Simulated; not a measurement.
`O[SiH](S)Cl` + `CB[SiH](O)Cl` → `O[Si@@H](Cl)[Si@@H](O)Cl` + `CBS`  (redistribution)

Calculated with an electronic-structure code (gas phase, PBE0-D4/def2-TZVP geometries, no zero-point term in ΔE). CCSD(T)/CBS adds triple-zeta CCSD(T) − MP2 to the extrapolated MP2 energy (def2 sets, frozen cores). Each species was taken in one conformer, which may not be the lowest.

`O[SiH](S)Cl`:

Cartesian coordinates in Å:
```
O -0.981 1.006 -0.931
Si 0.126 -0.068 -0.411
S -0.664 -1.084 1.282
Cl 1.893 0.828 0.133
H -1.331 1.636 -0.298
H 0.412 -0.941 -1.560
H 0.546 -1.376 1.786
```

`CB[SiH](O)Cl`:

Z-matrix (Å, degrees):
```
C
B 1 1.551
H 1 1.092 2 116.8
H 1 1.092 2 114.2 3 129.9
H 1 1.105 2 103.3 3 -116.3
Si 2 2.008 1 123.0 3 15.9
H 2 1.200 1 118.9 3 -163.2
Cl 6 2.083 2 99.3 1 -93.5
O 6 1.643 2 116.5 1 25.0
H 6 1.480 2 118.6 1 150.9
H 9 0.959 6 117.7 2 -48.5
```

`O[Si@@H](Cl)[Si@@H](O)Cl`:

Z-matrix (Å, degrees):
```
Si
Cl 1 2.063
Si 1 2.343 2 106.2
O 1 1.636 2 111.8 3 117.8
H 1 1.477 2 107.3 3 -125.2
O 3 1.645 1 101.6 2 90.2
Cl 3 2.063 1 110.6 2 -152.1
H 3 1.484 1 116.9 2 -31.3
H 4 0.961 1 116.4 2 -79.9
H 6 0.959 3 119.3 1 -176.7
```

`CBS`:

Cartesian coordinates in Å:
```
C -0.410 1.022 0.005
B 0.394 -0.310 -0.077
S -0.410 -1.852 0.312
H -0.380 1.529 -0.966
H 0.087 1.707 0.703
H -1.453 0.917 0.309
H 1.546 -0.332 -0.397
H 0.626 -2.682 0.111
```

**Question.** Is it downhill or uphill in electronic energy at CCSD(T)/CBS, and by how much? (Estimate.)

**Answer.** The calculation gave: Downhill: ΔE = -0.44 eV.

**Question.** What do these levels give: HF/def2-TZVPP, MP2/def2-TZVPP, CCSD/def2-TZVPP, CCSD(T)/def2-TZVPP, HF/def2-QZVPP, MP2/CBS(def2)? (Best estimate.)

**Answer.** The calculation gave: HF/def2-TZVPP -0.38, MP2/def2-TZVPP -0.45, CCSD/def2-TZVPP -0.44, CCSD(T)/def2-TZVPP -0.46, HF/def2-QZVPP -0.37, MP2/CBS(def2) -0.42 eV.

Largest T1 diagnostic among the species: 0.013.

From PBE to PBE0 (25 % exact exchange), in def2-TZVPP and without D4, ΔE moves by +0.04 eV. In def2-TZVPP, CCSD(T) changes the Hartree–Fock value by −0.08 eV (the triples alone add −0.02 eV) and MP2 changes it by −0.07 eV.

Wall times of runs on species here (7 to 11 atoms): PBE0-D4/def2-TZVPP single point (4 runs), 1.8 to 4.2 s each on 2 to 4 threads, plus one NVIDIA H100 GPU for one of the runs; MP2/def2-QZVPP single point (4 runs), 3.5 to 24 s each on 2 to 4 threads, plus one NVIDIA H100 GPU for one of the runs; PBE0-D4/def2-TZVP relaxation (4 runs), 16 to 90 s each on 2 to 4 threads, plus one NVIDIA H100 GPU for one of the runs; PBE0-D4/def2-TZVP vibrational analysis (2 runs), 62 s to 1.8 min each on 2 threads. They ran on AMD EPYC 7R13 or Arm Neoverse V1 (where recorded). Some hosts and some GPUs were shared, so the times are rough. The program was a development build.
